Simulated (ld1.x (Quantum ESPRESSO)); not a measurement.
**Transferability test, TM potential for Cs**

Cs, norm-conserving Troullier–Martins (Kleinman–Bylander form), made with ld1.x (Quantum ESPRESSO) 7.5 (LDA (PZ), fully relativistic). Core [Xe], reference 5d0 6s0.75 6p0.25. Waves: 6s (bound): rc 4.00 bohr; 6p (bound): rc 4.20 bohr; 5d (bound, empty): rc 4.20 bohr; 4f channel at 0.35 Ry: rc 4.25 bohr. Local part: all-electron potential smoothed inside 3.35 bohr (lloc = -2). Core correction: none.

Open shells are filled in proportion to 2j + 1 (rel_dist='average').

Energies are relative to the spin-unpolarised reference configuration 5d0 6s0.75 6p0.25; without spin polarisation the order of configurations can differ from experiment.

```csv
valence configuration,charge,ΔE all-electron (eV),error AE − PS (meV)
5d0 6s1 6p0,0,-0.361,+3.6
5d0 6s0.5 6p0,+0.5,1.193,+8.2
5d0 6s0 6p1,0,1.111,+49
5d1 6s0 6p0,0,1.360,+89
5d0.5 6s0.5 6p0,0,0.506,+31
```

The calculation behind this took 1.4 s on one thread (processor not recorded).
